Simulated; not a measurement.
A nudged elastic band was laid between two geometries of CH5FGe (8 atoms, charge 0, multiplicity 1).

Level of theory: RKS BHLYP-D4/def2-SVP.

* movable images: 5
* climbing image: yes
* spring: 5.0 eV/Å²
* optimiser: quadratic models (default)
* start path: through a guess of the saddle point
* force threshold: 0.05 eV/Å
* iteration limit: 60
* end points: relaxed

Image 0:

```xyz
8
Properties=species:S:1:pos:R:3
Ge -0.574 -0.145 0.676
F 0.456 -0.682 1.970
C 0.572 0.201 -0.845
H 1.154 -0.692 -1.085
H -1.276 1.111 1.196
H -1.564 -1.285 0.430
H -0.028 0.471 -1.718
H 1.259 1.020 -0.625
```

Image 6:

```xyz
8
Properties=species:S:1:pos:R:3
Ge -1.055 0.225 0.254
F 1.504 -1.302 1.211
C 0.239 0.490 -0.925
H 1.304 -0.772 0.478
H -1.224 1.103 1.481
H -1.980 -0.977 0.185
H 0.333 -0.133 -1.809
H 0.878 1.366 -0.874
```

**Question.** What changes between the two ends?

**Answer.** Bonds broken: Ge1–F2, C3–H4. Bonds formed: F2–H4. CH5FGe becomes CH4Ge + FH.

**Question.** Give the energies along the band, and the barrier.

**Answer.** The forces met the threshold. The highest image is number 5 of 0 to 6, 3.19 eV above the first end and 0.25 eV above the last; the last end lies 2.94 eV above the first. Neighbouring images differ by up to 1.8 eV, so the band resolves the path poorly. A vibrational analysis at the climbing image gives one clearly imaginary mode, 561i cm⁻¹: a first-order saddle point. The orbitals stay closed-shell, which can raise the energy where a bond breaks towards radicals; this wasn't checked here.

| image | path coordinate (Å) | energy (eV) | Ge1–F2 (Å) | C3–H4 (Å) | F2–H4 (Å) |
| --- | --- | --- | --- | --- | --- |
| 0 | 0.00 | 0.00 | 1.74 | 1.09 | 3.13 |
| 1 | 0.55 | 0.01 | 1.74 | 1.09 | 2.96 |
| 2 | 1.09 | 0.03 | 1.74 | 1.09 | 2.84 |
| 3 | 1.64 | 0.18 | 1.75 | 1.09 | 2.28 |
| 4 | 2.19 | 1.35 | 1.87 | 1.20 | 1.58 |
| 5 | 2.73 | 3.19 | 2.20 | 1.67 | 1.04 |
| 6 | 3.65 | 2.94 | 3.13 | 2.17 | 0.93 |

**Question.** What is the geometry of the highest image?

**Answer.** 
```xyz
8
Properties=species:S:1:pos:R:3
Ge -0.831 0.086 0.363
F 0.869 -1.054 1.171
C 0.448 0.391 -0.895
H 1.120 -0.590 0.279
H -1.039 0.975 1.582
H -1.796 -1.090 0.306
H 0.332 -0.099 -1.859
H 0.896 1.381 -0.946
```

The band took 16 iterations and roughly 3 core-minutes.

Time of the run: 110 s on 2 threads of Intel(R) Xeon(R) Platinum 8488C (Sapphire Rapids), with other jobs on the host, peak memory 0.19 GiB.
